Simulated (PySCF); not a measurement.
PySCF input (MN15/def2-TZVPD):

```python
from pyscf import gto, scf, dft

mol = gto.M(
    atom='''
    Rb   -0.00000000   -0.00000000   -0.90239267
    Cl    0.00000000    0.00000000    1.96403109
    ''',
    basis='def2-tzvpd',
    ecp='def2-tzvp',
    charge=0,
    spin=0,
    verbose=4,
)

mf = dft.RKS(mol, xc='mn15').density_fit(auxbasis='def2-universal-jkfit')
mf.grids.level = 4
mf.conv_tol = 1e-9
mf.max_cycle = 100
mf.max_memory = 1500
mf.kernel()
if not mf.converged:
    mf = mf.newton()
    mf.kernel(mf.make_rdm1())
mf.analyze()
```

End of the output:

```
Extra cycle  E= -484.254048558823  delta_E= -4.55e-13  |g|= 6.38e-07  |ddm|= 5.83e-06
converged SCF energy = -484.254048558823
**** SCF Summaries ****
Total Energy =                        -484.254048558823342
Nuclear Repulsion Energy =              28.245688722158789
One-electron Energy =                 -734.452622930889333
Two-electron Energy =                  221.952885649907273
Two-electron Coulomb Energy =          253.925096872502763
DFT Exchange-Correlation Energy =      -31.972211222595497
HOMO-LUMO gap [eV] =                     6.152539170088166
**** MO energy ****
MO #1   energy= -100.191462963979  occ= 2
MO #2   energy= -9.01455126212304  occ= 2
MO #3   energy= -7.0271340242291   occ= 2
MO #4   energy= -7.02704764912066  occ= 2
MO #5   energy= -7.02704764912059  occ= 2
MO #6   energy= -1.32555776521361  occ= 2
MO #7   energy= -0.706366577826549 occ= 2
MO #8   energy= -0.685836441988379 occ= 2
MO #9   energy= -0.685836441988338 occ= 2
MO #10  energy= -0.660043644708548 occ= 2
MO #11  energy= -0.24735038863463  occ= 2
MO #12  energy= -0.241265430343372 occ= 2
MO #13  energy= -0.241265430343321 occ= 2
MO #14  energy= -0.0151637843056606 occ= 0
MO #15  energy= 0.0195814808944914 occ= 0
MO #16  energy= 0.019581480894528  occ= 0
MO #17  energy= 0.0261907180303718 occ= 0
MO #18  energy= 0.0385875902170975 occ= 0
MO #19  energy= 0.0387239885577364 occ= 0
MO #20  energy= 0.0463080947265321 occ= 0
MO #21  energy= 0.0489148731593133 occ= 0
MO #22  energy= 0.0489148731593506 occ= 0
MO #23  energy= 0.065371805815136  occ= 0
MO #24  energy= 0.0967173168267612 occ= 0
MO #25  energy= 0.0967173168267757 occ= 0
MO #26  energy= 0.100704967631222  occ= 0
MO #27  energy= 0.107182642890308  occ= 0
MO #28  energy= 0.107294393641985  occ= 0
MO #29  energy= 0.129603072940734  occ= 0
MO #30  energy= 0.129603072940779  occ= 0
MO #31  energy= 0.15279479140058   occ= 0
MO #32  energy= 0.172994104872731  occ= 0
MO #33  energy= 0.172994104872809  occ= 0
MO #34  energy= 0.17786653970566   occ= 0
MO #35  energy= 0.295093096193167  occ= 0
MO #36  energy= 0.295097393134597  occ= 0
MO #37  energy= 0.299874820737922  occ= 0
MO #38  energy= 0.299874820737924  occ= 0
MO #39  energy= 0.308626508948672  occ= 0
MO #40  energy= 0.322140889712169  occ= 0
MO #41  energy= 0.361075633418622  occ= 0
MO #42  energy= 0.361096219747036  occ= 0
MO #43  energy= 0.415866607456206  occ= 0
MO #44  energy= 0.415866607456211  occ= 0
MO #45  energy= 0.427942451690991  occ= 0
MO #46  energy= 0.5784928377889    occ= 0
MO #47  energy= 0.578492837788972  occ= 0
MO #48  energy= 0.586646079448906  occ= 0
MO #49  energy= 0.620573242364217  occ= 0
MO #50  energy= 0.620573242364253  occ= 0
MO #51  energy= 0.643787641540982  occ= 0
MO #52  energy= 0.753921782710263  occ= 0
MO #53  energy= 0.753926134054792  occ= 0
MO #54  energy= 0.788388057323142  occ= 0
MO #55  energy= 0.788388057323196  occ= 0
MO #56  energy= 0.790666192313495  occ= 0
MO #57  energy= 0.962986884458374  occ= 0
MO #58  energy= 1.18206420002969   occ= 0
MO #59  energy= 2.03385313107482   occ= 0
MO #60  energy= 2.03390567125238   occ= 0
MO #61  energy= 2.06360204731814   occ= 0
MO #62  energy= 2.06360204731815   occ= 0
MO #63  energy= 2.08707138442587   occ= 0
MO #64  energy= 2.20029903342059   occ= 0
MO #65  energy= 2.20033808841738   occ= 0
MO #66  energy= 2.20463211669011   occ= 0
MO #67  energy= 2.20463211669014   occ= 0
MO #68  energy= 2.20568522711176   occ= 0
MO #69  energy= 2.20568522711182   occ= 0
MO #70  energy= 2.25256824794488   occ= 0
MO #71  energy= 2.40442532042162   occ= 0
MO #72  energy= 2.40442532042171   occ= 0
MO #73  energy= 2.49365918103152   occ= 0
MO #74  energy= 10.4887491556538   occ= 0
MO #75  energy= 10.4887491556538   occ= 0
MO #76  energy= 10.5552531548133   occ= 0
MO #77  energy= 12.784638227971    occ= 0
MO #78  energy= 24.5217365181364   occ= 0
MO #79  energy= 39.2518498060473   occ= 0
 ** Mulliken pop on meta-lowdin orthogonal AOs  **
 ** Mulliken pop  **
pop of  0 Rb 4s           1.87828
pop of  0 Rb 5s           0.06962
pop of  0 Rb 6s           0.01361
pop of  0 Rb 7s           0.01838
pop of  0 Rb 8s           0.00958
pop of  0 Rb 9s           0.05575
pop of  0 Rb 4px          1.90731
pop of  0 Rb 4py          1.36375
pop of  0 Rb 4pz          1.36375
pop of  0 Rb 5px          0.00238
pop of  0 Rb 5py          0.31584
pop of  0 Rb 5pz          0.31584
pop of  0 Rb 6px          0.04538
pop of  0 Rb 6py          0.01437
pop of  0 Rb 6pz          0.01437
pop of  0 Rb 7px          0.00655
pop of  0 Rb 7py          0.28691
pop of  0 Rb 7pz          0.28691
pop of  0 Rb 4dxy         0.00042
pop of  0 Rb 4dyz         0.00249
pop of  0 Rb 4dz^2        0.00042
pop of  0 Rb 4dxz         0.00000
pop of  0 Rb 4dx2-y2      0.00000
pop of  0 Rb 5dxy         0.00163
pop of  0 Rb 5dyz         0.00277
pop of  0 Rb 5dz^2        0.00163
pop of  0 Rb 5dxz         0.00000
pop of  0 Rb 5dx2-y2      0.00000
pop of  0 Rb 6dxy         0.00518
pop of  0 Rb 6dyz         0.01438
pop of  0 Rb 6dz^2        0.00518
pop of  0 Rb 6dxz         0.00000
pop of  0 Rb 6dx2-y2      0.00000
pop of  1 Cl 1s           1.99995
pop of  1 Cl 2s           1.99871
pop of  1 Cl 3s           1.96073
pop of  1 Cl 4s           0.02506
pop of  1 Cl 5s           0.00836
pop of  1 Cl 6s           0.00273
pop of  1 Cl 2px          1.99985
pop of  1 Cl 2py          1.99985
pop of  1 Cl 2pz          1.99985
pop of  1 Cl 3px          1.97932
pop of  1 Cl 3py          1.97932
pop of  1 Cl 3pz          1.94734
pop of  1 Cl 4px          0.01130
pop of  1 Cl 4py          0.01130
pop of  1 Cl 4pz          0.01829
pop of  1 Cl 5px          0.00274
pop of  1 Cl 5py          0.00274
pop of  1 Cl 5pz          0.00497
pop of  1 Cl 6px          0.00074
pop of  1 Cl 6py          0.00074
pop of  1 Cl 6pz          0.00187
pop of  1 Cl 7px          0.00037
pop of  1 Cl 7py          0.00037
pop of  1 Cl 7pz          0.00040
pop of  1 Cl 3dxy         0.00000
pop of  1 Cl 3dyz         0.00239
pop of  1 Cl 3dz^2        0.00161
pop of  1 Cl 3dxz         0.00239
pop of  1 Cl 3dx2-y2      0.00000
pop of  1 Cl 4dxy         0.00000
pop of  1 Cl 4dyz         0.00614
pop of  1 Cl 4dz^2        0.00130
pop of  1 Cl 4dxz         0.00614
pop of  1 Cl 4dx2-y2      0.00000
pop of  1 Cl 5dxy         0.00000
pop of  1 Cl 5dyz         0.00889
pop of  1 Cl 5dz^2        0.00233
pop of  1 Cl 5dxz         0.00889
pop of  1 Cl 5dx2-y2      0.00000
pop of  1 Cl 4f-3         0.00000
pop of  1 Cl 4f-2         0.00000
pop of  1 Cl 4f-1         0.00016
pop of  1 Cl 4f+0         0.00003
pop of  1 Cl 4f+1         0.00016
pop of  1 Cl 4f+2         0.00000
pop of  1 Cl 4f+3         0.00000
 ** Mulliken atomic charges  **
charge of    0Rb =      0.99734
charge of    1Cl =     -0.99734
Dipole moment(X, Y, Z, Debye): -0.00000, -0.00000, -11.11341
```
